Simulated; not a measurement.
Values are calculated unless marked as measured or tabulated.
Species: Cf2+. Configuration: [Hg] 5f10 6p5 6d1 (not the ground configuration). Code: a radial shooting solver on a logarithmic mesh with Libxc functionals. Model: Dirac Kohn-Sham, Wu-Cohen GGA, spin-unpolarised, spherical densities, finite nucleus; open shells fill j = l - 1/2 first; Fermi nuclear charge, rms radius 5.84 fm (estimated from 0.836 A^(1/3) + 0.57 fm).

Spin-orbit splittings of the eigenvalues, e(l+1/2) - e(l-1/2), with zeta = 2 splitting/(2l+1) and mean radii in bohr:

| shell | occ. | splitting (eV) | zeta (eV) | <r> j=l-1/2 | <r> j=l+1/2 |
|---|---|---|---|---|---|
| 2p | 6 | 5266 | 3511 | 0.04100 | 0.05208 |
| 3p | 6 | ? | ? | 0.1250 | 0.1448 |
| 3d | 10 | 240.6 | 96.26 | 0.1244 | 0.1301 |
| 4p | 6 | 331.7 | 221.1 | 0.2858 | 0.3240 |
| 4d | 10 | 59.54 | 23.81 | 0.3183 | 0.3293 |
| 4f | 14 | 16.31 | 4.661 | 0.3132 | 0.3185 |
| 5p | 6 | 84.33 | 56.22 | 0.6089 | 0.6898 |
| 5d | 10 | 12.52 | 5.008 | 0.7584 | 0.7864 |
| 5f | 10 | 1.646 | 0.4704 | 1.152 | 1.191 |
| 6p | 5 | 13.23 | 8.820 | 1.449 | 1.706 |
| 6d | 1 | 0.8448 | 0.3379 | 2.516 | 2.644 |

Estimate the 3p splitting.

Answer. 1233 eV (zeta = 822.2 eV).

Time and hardware: the calculation behind this needed 0.29 s on one thread (processor not recorded).
